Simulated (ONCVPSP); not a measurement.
## Pseudopotential generation for Cu (Z = 29): ONCV, PBE, scalar-relativistic.

ONCVPSP 4.0.1 was run on this input:

```
# ATOM AND REFERENCE CONFIGURATION
# atsym  z   nc   nv     iexc    psfile
  Cu 29.00    3    4        4      upf
#
#   n    l    f
    1    0    2.00
    2    0    2.00
    2    1    6.00
    3    0    2.00
    3    1    6.00
    3    2   10.00
    4    0    0.75
#
# PSEUDOPOTENTIAL AND OPTIMIZATION
# lmax
    2
#
#   l,   rc,      ep,       ncon, nbas, qcut
    0    1.00    0.00    4    7   15.00
    1    1.05    0.00    4    8   16.40
    2    1.00    0.00    4    9   18.20
#
# LOCAL POTENTIAL
# lloc, lpopt,  rc(5),   dvloc0
    4    5    0.85    0.00
#
# VANDERBILT-KLEINMAN-BYLANDER PROJECTORs
# l, nproj, debl
    0    3    3.40
    1    3    3.60
    2    2    3.90
#
# MODEL CORE CHARGE
# icmod, fcfact, rcfact
    2    0.55    1.00
#
# LOG DERIVATIVE ANALYSIS
# epsh1, epsh2, depsh
   -6.00    5.00    0.04
#
# OUTPUT GRID
# rlmax, drl
    6.00    0.01
#
# TEST CONFIGURATIONS
# ncnf
    4
# nvcnf
#   n    l    f
    4
    3    0    2.00
    3    1    6.00
    3    2   10.00
    4    0    1.00
#
    4
    3    0    2.00
    3    1    6.00
    3    2   10.00
    4    0    0.00
#
    4
    3    0    2.00
    3    1    6.00
    3    2    9.00
    4    0    0.00
#
    4
    3    0    1.00
    3    1    6.00
    3    2   10.00
    4    0    1.00
#
```

Command:

```bash
oncvpsp.x < Cu.dat > Cu.out
```

Output (shortened: citation, most of the input echo, consistency checks and plot data are left out):

```
ONCVPSP  (Optimized Norm-Conservinng Vanderbilt PSeudopotential)
scalar-relativistic version 4.0.1

#   n    l    f        energy (Ha)
    1    0    2.00    -3.2534727E+02
    2    0    2.00    -3.9115983E+01
    2    1    6.00    -3.3769214E+01
    3    0    2.00    -4.2880110E+00
    3    1    6.00    -2.7242434E+00
    3    2   10.00    -2.5817564E-01
    4    0    0.75    -2.3192806E-01

Reference configufation results
  iterations    31
  all-electron total energy (Ha)   -1.65479908D+03

Begin loop to  construct optimized pseudo wave functions
and semi-local pseudopoentials for all angular momenta

   Wellstate for l =  0  n =  5
     eigenvalue =   3.1681
     asymptotic potential =   3.6681
     half-point radius =  2.1334

Calculating optimized projector #   1

 for l=   0

    Fraction of norm inside rc  0.863642
    Optimizing pswf for qcut=  14.99 a_B^-1,  ecut= 112.41 Ha
    Residual kinetic energy error=  1.68D-07 Ha

    Energy error per electron        Cutoff
         Ha          eV             Ha
         0.01000     0.27211       54.31
         0.00100     0.02721       69.43
         0.00010     0.00272       82.20
         0.00001     0.00027       92.96

Calculating optimized projector #   2

 for l=   0

    Fraction of norm inside rc  0.024150
    Optimizing pswf for qcut=  14.99 a_B^-1,  ecut= 112.41 Ha
    Residual kinetic energy error=  9.19D-09 Ha

    Energy error per electron        Cutoff
         Ha          eV             Ha
         0.01000     0.27211       34.85
         0.00100     0.02721       55.01
         0.00010     0.00272       70.96
         0.00001     0.00027       84.28

Calculating optimized projector #   3

 for l=   0

    Fraction of norm inside rc  0.043301
    Optimizing pswf for qcut=  14.99 a_B^-1,  ecut= 112.41 Ha
    Residual kinetic energy error=  4.21D-08 Ha

    Energy error per electron        Cutoff
         Ha          eV             Ha
         0.01000     0.27211       45.74
         0.00100     0.02721       64.09
         0.00010     0.00272       79.20
         0.00001     0.00027       91.60

   Wellstate for l =  1  n =  5
     eigenvalue =   0.8758
     asymptotic potential =   1.3758
     half-point radius =  4.4026

   Wellstate for l =  1  n =  6
     eigenvalue =   4.4758
     asymptotic potential =   4.9758
     half-point radius =  2.8230

Calculating optimized projector #   1

 for l=   1

    Fraction of norm inside rc  0.846948
    Optimizing pswf for qcut=  16.40 a_B^-1,  ecut= 134.54 Ha
    Residual kinetic energy error=  1.41D-08 Ha

    Energy error per electron        Cutoff
         Ha          eV             Ha
         0.01000     0.27211       36.21
         0.00100     0.02721       45.19
         0.00010     0.00272       53.22
         0.00001     0.00027       78.78

Calculating optimized projector #   2

 for l=   1

    Fraction of norm inside rc  0.024809
    Optimizing pswf for qcut=  16.40 a_B^-1,  ecut= 134.54 Ha
    Residual kinetic energy error=  6.79D-10 Ha

    Energy error per electron        Cutoff
         Ha          eV             Ha
         0.01000     0.27211       24.72
         0.00100     0.02721       35.64
         0.00010     0.00272       44.72
         0.00001     0.00027       64.79

Calculating optimized projector #   3

 for l=   1

    Fraction of norm inside rc  0.038059
    Optimizing pswf for qcut=  16.40 a_B^-1,  ecut= 134.54 Ha
    Residual kinetic energy error=  2.94D-09 Ha

    Energy error per electron        Cutoff
         Ha          eV             Ha
         0.01000     0.27211       29.78
         0.00100     0.02721       39.75
         0.00010     0.00272       49.21
         0.00001     0.00027       87.92

   Wellstate for l =  2  n =  5
     eigenvalue =   3.6418
     asymptotic potential =   4.1418
     half-point radius =  2.5124

Calculating optimized projector #   1

 for l=   2

    Fraction of norm inside rc  0.599032
    Optimizing pswf for qcut=  18.21 a_B^-1,  ecut= 165.80 Ha
    Residual kinetic energy error=  7.34D-06 Ha

    Energy error per electron        Cutoff
         Ha          eV             Ha
         0.01000     0.27211       90.44
         0.00100     0.02721      109.69
         0.00010     0.00272      125.77
         0.00001     0.00027      144.97

Calculating optimized projector #   2

 for l=   2

    Fraction of norm inside rc  0.060588
    Optimizing pswf for qcut=  18.21 a_B^-1,  ecut= 165.80 Ha
    Residual kinetic energy error=  4.92D-08 Ha

    Energy error per electron        Cutoff
         Ha          eV             Ha
         0.01000     0.27211       85.61
         0.00100     0.02721      108.35
         0.00010     0.00272      126.85
         0.00001     0.00027      141.48

Construct Vanderbilt / Kleinmman-Bylander projectors

B matrix Hermiticity error, ll=   0
   1   2    4.5444E-04
   1   3   -1.1505E-03
   2   3    1.3015E-04

  Orthonormal projector coefficients  3.3869E+01  4.4271E+00  4.0036E-01

B matrix Hermiticity error, ll=   1
   1   2   -3.6643E-04
   1   3    8.5809E-04
   2   3    1.1455E-04

  Orthonormal projector coefficients  8.8009E+00  1.7089E+00  2.3560E-01

B matrix Hermiticity error, ll=   2
   1   2   -4.6150E-04

  Orthonormal projector coefficients -1.7800E+01 -4.2705E+00

Model core correction analysis
  based on d2Exc/dn_idn_j

d2excae - all-electron derivatives

   -4.334033D-02   -4.009848D-02   -2.764822D-02   -1.677936D-03
   -4.009866D-02   -3.843925D-02   -2.732692D-02   -2.043101D-03
   -2.764858D-02   -2.732713D-02   -2.478330D-02   -7.877070D-03
   -1.677733D-03   -2.042624D-03   -7.875043D-03   -3.769695D-02

d2excps - pseudofunction derivatives with no core correction

   -4.301759D-02   -4.089048D-02   -3.073638D-02   -1.697735D-03
   -4.089055D-02   -3.911765D-02   -3.009790D-02   -2.107897D-03
   -3.073664D-02   -3.009808D-02   -2.629974D-02   -8.011908D-03
   -1.697528D-03   -2.107418D-03   -8.009882D-03   -3.770161D-02

rms 2nd derivative error    1.553086E-03

amplitude prefactor, scale prefactor
   11.2392    1.1844

d2excps - pseudofunction derivatives with core correction

   -4.189838D-02   -3.958918D-02   -3.007638D-02   -1.617397D-03
   -3.958930D-02   -3.775406D-02   -2.938505D-02   -2.020077D-03
   -3.007666D-02   -2.938522D-02   -2.588626D-02   -7.965280D-03
   -1.617188D-03   -2.019596D-03   -7.963254D-03   -3.769650D-02

rms 2nd derivative error    1.239232E-03

Pseudoatom total energy -196.484576

Diagnostic tests using Vanderbilt-Kleinman-Bylander pseudopotentials
  1 or more projectors used as specified by nproj input data

   l    rcore       rmatch      e in        delta e   norm test  slope test

   0   1.0029254   1.0333764  -4.2880110   0.0000064   1.0002342   1.0002451
   0   1.0029254   1.0333764  -0.2319281   0.0000101   1.0001090   1.0000824
   0   1.0029254   1.0333764   3.1680719   0.0002641   1.0005763   1.0005763

   1   1.0520890   1.0840327  -2.7242434   0.0000359   1.0002080   1.0002463
   1   1.0520890   1.0840327   0.8757566   0.0001255   1.0004709   1.0004709
   1   1.0520890   1.0840327   4.4757566   0.0003789   1.0004975   1.0004975

   2   1.0029254   1.0333764  -0.2581756  -0.0000034   1.0001277   1.0001275
   2   1.0029254   1.0333764   3.6418244   0.0000508   1.0004190   1.0004190

 Testing for bound ghosts
   n   l    E NL Schr. Eq   E Basis Diag.   E Cutoff

   1   0       -4.288005       -4.287958    261.64
   2   0       -0.231918        0.196663    261.64

   2   1       -2.724208       -2.724039    357.57

   3   2       -0.258179       -0.233891    440.28

 Testing for highly-localized positive-energy ghosts
       l    <radius>/rc     E Basis Diag.   E Cutoff

Test configuration 0

   n   l     f        eae           eps        diff
   1   0  2.0000 -325.34726657
   2   0  2.0000  -39.11598291
   2   1  6.0000  -33.76921395
   3   0  2.0000   -4.28801097   -4.28800457    6.40D-06
   3   1  6.0000   -2.72424340   -2.72420751    3.59D-05
   3   2 10.0000   -0.25817564   -0.25817900   -3.36D-06
   4   0  0.7500   -0.23192806   -0.23191791    1.01D-05

    Total energies and differences
      AE_ref= -1.65479908D+03  AE_tst= -1.65479908D+03  dif=  0.00D+00
      PS_ref= -1.96484576D+02  PS_tst= -1.96484576D+02  dif=  8.81D-13
      PSP excitation error= -8.81D-13

Test configuration 1

psatom: WARNING lschvkbb convergence error n,l,iter=   3   2  39
ea(ii),et,emin,emax -2.173032E-01 -1.955729E-01 -1.955729E-01 -1.955729E-01
run_config: WARNING for fully non-local PS atom, stg. 1
 WARNING no output for configuration 2

Test configuration 2

   n   l     f        eae           eps        diff
   1   0  2.0000 -325.59186900
   2   0  2.0000  -39.35290449
   2   1  6.0000  -34.00678728
   3   0  2.0000   -4.53200588   -4.53174282    2.63D-04
   3   1  6.0000   -2.96913099   -2.96880277    3.28D-04
   3   2 10.0000   -0.50194273   -0.50196143   -1.87D-05

    Total energies and differences
      AE_ref= -1.65479908D+03  AE_tst= -1.65454971D+03  dif=  2.49D-01
      PS_ref= -1.96484576D+02  PS_tst= -1.96235218D+02  dif=  2.49D-01
      PSP excitation error=  1.66D-05

Test configuration 3

   n   l     f        eae           eps        diff
   1   0  2.0000 -326.21755518
   2   0  2.0000  -39.99094519
   2   1  6.0000  -34.64342349
   3   0  2.0000   -5.15541721   -5.15554584   -1.29D-04
   3   1  6.0000   -3.58743895   -3.58756165   -1.23D-04
   3   2  9.0000   -1.08881248   -1.08883196   -1.95D-05

    Total energies and differences
      AE_ref= -1.65479908D+03  AE_tst= -1.65376575D+03  dif=  1.03D+00
      PS_ref= -1.96484576D+02  PS_tst= -1.95451177D+02  dif=  1.03D+00
      PSP excitation error= -6.93D-05

Test configuration 4

   n   l     f        eae           eps        diff
   1   0  2.0000 -326.01798412
   2   0  2.0000  -39.67182479
   2   1  6.0000  -34.33460097
   3   0  1.0000   -4.80149043   -4.80086173    6.29D-04
   3   1  6.0000   -3.23221452   -3.23066847    1.55D-03
   3   2 10.0000   -0.72857784   -0.72915480   -5.77D-04
   4   0  1.0000   -0.50270276   -0.50244613    2.57D-04

    Total energies and differences
      AE_ref= -1.65479908D+03  AE_tst= -1.65035718D+03  dif=  4.44D+00
      PS_ref= -1.96484576D+02  PS_tst= -1.92042021D+02  dif=  4.44D+00
      PSP excitation error= -6.51D-04
```

The run took about 6 s on one core of a shared server CPU.
